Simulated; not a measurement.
Computed order of ionisation of astatine. At each step one electron was removed from each of the four highest sub-shells of the ion before, moves of one valence electron (up to charge 6) and the configuration listed by NIST were tried, and the lowest configuration was kept. Method: non-relativistic Kohn-Sham, PBE, spin-polarised, spherical densities, point nucleus; computed with a radial shooting solver on a logarithmic mesh with Libxc functionals. Open shells are filled with parallel spins first.

species  lowest configuration found  NIST configuration  margin to the next tried (eV)  IE (eV)  NIST IE (eV)       kind
At                         [Hg] 6p5                same                          8.248   10.033         9.318       exp.
At+                        [Hg] 6p4                same                          8.733   17.519         17.88  semi-emp.
At2+                       [Hg] 6p3                same                          9.265   28.128         26.58  semi-emp.
At3+                       [Hg] 6p2                same                          7.231   37.131        39.650  semi-emp.
At4+                       [Hg] 6p1                same                          8.354   46.403        50.390  semi-emp.
At5+                           [Hg]                same                          9.713   67.202            72     theory
At6+             [Xe] 4f14 5d10 6s1                same                         11.340   79.299            85     theory
At7+                 [Xe] 4f14 5d10                same                         40.912   134.75           130     theory
At8+                  [Xe] 4f14 5d9                same                         66.954   154.39           149     theory
At9+                  [Xe] 4f14 5d8                same                         67.922   174.52           169     theory
At10+                 [Xe] 4f14 5d7                same                         68.893   195.09           192     theory
At11+                 [Xe] 4f14 5d6                same                         69.865   216.03           212     theory
At12+                 [Xe] 4f14 5d5                same                         70.837   243.52           236     theory
At13+                 [Xe] 4f14 5d4                same                         65.568   265.95           263     theory

Reference values: NIST Atomic Spectra Database (exp. = measured, semi-emp. = semi-empirical, theory = theoretical value adopted there). Relativity is left out here, which matters for elements this heavy. Open shells are spherical and high-spin; term and fine-structure splittings are not resolved.

Cost: 15 timed runs behind this took 0.19 to 4.3 s of wall time each (median 0.22 s), on one thread (processor not recorded).
